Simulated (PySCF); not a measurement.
## Does the structure fit the spectrum?

A compound C$_{6}$H$_{13}$FOSi gives the data below (simulated from a calculation) and was assigned the structure `CC/C=C(/C)O[SiH2]CF`.

$^{13}$C{$^{1}$H} NMR (computed): δ 95.2 (CH), 53.7 (CH3), 48.8 (CH), 22.9 (CH3), 18.8 (CH2), 18.5 (CH2).

$^{1}$H NMR (400 MHz, computed): δ 5.54 (m, 1H), 4.96 (m, 1H), 3.90 (s, 3H), 1.85 (m, 1H), 1.82 (m, 1H), 1.77 (m, 1H), 1.55 (m, 1H), 1.31 (m, 3H), 1.24 (m, 1H).

Equivalent nuclei averaged, relativity neglected, in vacuum, one conformer. Geometry: GFN2-xTB; shieldings: GIAO PBE0/pcSseg-1; PySCF.

Chemical shifts δ = σref − σ; $^{1}$H (σref 31.72), $^{13}$C (σref 186.93) against TMS, all at this level.

(1) Compare with the shifts computed for the proposed structure, pairing carbons in order of shift.

(2) Which isomer fits?

## Answers

(1) Atom-mapped SMILES (the numbers label the heavy atoms): `[CH3:1][CH2:2]/[CH:3]=[C:4](/[CH3:5])[O:6][SiH2:7][CH2:8][F:9]`; H(Xn) means a hydrogen on atom n.

| atom | computed for proposal | given list | difference |
| --- | --- | --- | --- |
| C4 | 151.7 | 95.2 | +56.5 |
| C3 | 118.5 | 53.7 | +64.8 |
| C8 | 82.3 | 48.8 | +33.5 |
| C2 | 23.4 | 22.9 | +0.5 |
| C5 | 22.6 | 18.8 | +3.8 |
| C1 | 17.4 | 18.5 | -1.1 |

The rms difference is 37.7 ppm and the largest +64.8 ppm at C3 (β carbon of an enol-ether or enamine type C=C). The carbon types in order of shift don't match either: C, CH, CH2, CH2, CH3, CH3 for the proposal against CH, CH3, CH, CH3, CH2, CH2 in the data. The proposal doesn't fit.

(2) `CO[Si@@H]1CC[C@@H]1[C@@H](C)F`.

1. Carbon types of the structure: 2 × CH, 2 × CH2, 2 × CH3, leaving 1 H on heteroatoms.
2. δC 95.2: sp3 CH bonded to F; pulled downfield by the heteroatom.
3. δC 18.5: sp3 CH2 in a ring; saturated and bonded to C and H only.
4. δH 4.96: hydrogen on an sp3 CH bonded to F; its carbon carries F, hence the downfield position.
5. δH 3.90: hydrogen on a methyl carbon bonded to O; its carbon carries O, hence the downfield position.

Other isomers checked: CC/C(=C/[SiH2]CF)OC (rms 42.2 ppm).

The data come from this structure; uniqueness wasn't tested.

Splittings by $^{19}$F in the carbon and heteronuclear signals aren't shown, as no couplings were computed. Shifts are as computed. Against solution values, carbons near 30 ppm lie about +3 ppm off and those near 130 ppm about +5 ppm. Of 1309 compounds with measured shifts, 239 miss one by over three times the rms of a fit or turn the order of signals round; such compounds aren't used in these exercises. Multiplicities follow the n + 1 count of equivalent neighbours, as no J values were calculated; m marks all less simple cases, F and P coupling included.

Cost: 3 timed runs behind this (PBE0/pcSseg-1 NMR shielding; inputs of 22 atoms) needed 49 to 89 s of wall time each, on one thread of Arm Neoverse N1 or Arm Neoverse V2. The hosts were shared with other jobs.
